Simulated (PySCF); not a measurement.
**ThH from Hartree–Fock to correlated methods**

State: doublet, about 0.1 electrons in the 5f shell (Mulliken). Set-up: Th ANO-RCC-VDZP, H ANO-RCC-VDZP; spin-free X2C with a Gaussian nucleus (PySCF 2.14). De refers to Th (6d2 7s2) + H in their high-spin ground configurations, without counterpoise correction. The functionals are run spin-unrestricted. A positive dipole means Th(−)H(+). Levels whose curve was spin-contaminated or gave no clean fit are not listed.

| Level | Re (Å) | ωe (cm⁻¹) | De (eV) | μ (D) |
| --- | --- | --- | --- | --- |
| ROHF | 2.054 | 1542 | n/a | -1.71 |
| ROHF-MP2 | 1.993 | 1615 | n/a | n/a |
| ROHF-SCS-MP2 | 2.006 | 1593 | n/a | n/a |
| ROHF-CCSD | 2.021 | 1547 | 2.81 | n/a |
| ROHF-CCSD(T) | 2.021 | 1544 | 2.84 | n/a |
| ωB97X | 2.026 | 1560 | 2.84 | -1.67 |

Question: What does second-order correlation do here, going from ROHF to ROHF-MP2?

Answer: ROHF-MP2 less ROHF: -6.1 pm in Re, +4.7 % in ωe. Correlation nearly always deepens the well. The bond shortens, as in weak, metallic or heavy-atom bonds, where dispersion and the correlation of outer-core electrons pull the atoms together.

Correlated steps freeze 34 core orbitals. Correlated levels converge slowly with the basis: in double zeta they bind strong bonds too weakly, by up to about 1 eV, and carry superposition errors of some tenths. Spin–orbit coupling is left out, which matters for elements this heavy, above all for dissociation energies. UHF is strongly spin-contaminated for ThH, so the ROHF reference used there is far from stable. With d or f electrons several states lie close, and the lowest PBE0 determinant need not be the measured ground state.

The whole job (state search and all levels along the bond) took about 23 min on 2 threads of Arm Neoverse V2 (shared host), peak memory 2.3 GiB.
